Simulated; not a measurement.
`FB(Cl)CCl` + H₂O → `OB(Cl)CCl` + H–F at 500 K and 1 bar (formal hydrolysis of a B–F bond).

Program: an electronic-structure code. Geometries: PBE0-D4/def2-TZVP. ΔE: electronic, gas phase. CCSD(T)/CBS adds triple-zeta CCSD(T) − MP2 to the extrapolated MP2 energy (def2 sets, frozen cores). This one scheme is used for every species. Each species was taken in one conformer, which may not be the lowest.

| species | CCSD(T)/CBS energy (Eh) | H − E (kJ/mol) | S (J/(mol·K)) |
| --- | --- | --- | --- |
| `FB(Cl)CCl` | -1083.50421 | 133.3 | 382.4 |
| H₂O | -76.37941 | 73.2 | 206.3 |
| `OB(Cl)CCl` | -1059.49282 | 167.7 | 381.4 |
| H–F | -100.39570 | 39.4 | 188.7 |

H − E and S are ideal-gas, rigid-rotor, harmonic terms from PBE0-D4/def2-TZVP, for one conformer and one mirror image of each species. 1 Eh = 2625.50 kJ/mol, R = 8.31446 J/(mol·K).

By hand: ΔE, ΔH, ΔS and ΔG.

ΔE = (-1059.49282) + (-100.39570) − (-1083.50421) − (-76.37941) = -0.00490 Eh = -12.9 kJ/mol. Δ(H − E) = 167.7 + 39.4 − 133.3 − 73.2 = 0.6, so ΔH = -12.3 kJ/mol. ΔS = 381.4 + 188.7 − 382.4 − 206.3 = -18.6 J/(mol·K). ΔG = -12.3 − 500 × (-18.6)/1000 = -3.0 kJ/mol.

By hand: the equilibrium constant, and the temperature at which ΔG would vanish if ΔH and ΔS stayed fixed.

log₁₀ K = −ΔG/(RT ln 10) = 0.3. ΔG = 0 at ΔH/ΔS = 661 K, though so small a ΔS makes that figure unsure.

TΔS isn't small against ΔH here. The sign of ΔG lies within the doubt. A doubt of 5 kJ/mol in ΔE shifts log₁₀ K by 0.5 here. Other conformers and mirror images would add mixing entropy, several J/(mol·K) or more a flexible species. Modes under 60 cm⁻¹, often nearly free rotors, make the harmonic entropy too high. These are equilibria of isolated gas molecules and say nothing of rates. Largest T1 diagnostic: 0.011 (customary marks: 0.02 for closed shells, 0.045 for open ones).

Wall-clock times of runs on species here (2 to 8 atoms): PBE0-D4/def2-TZVP relaxation (4 runs), 0.76 to 53 s each; PBE0-D4/def2-TZVP vibrational analysis (4 runs), 0.8 s to 3.5 min each. They ran on 2 threads of Arm Neoverse V1 (where recorded). Some hosts were shared with other jobs. The program was a development build.
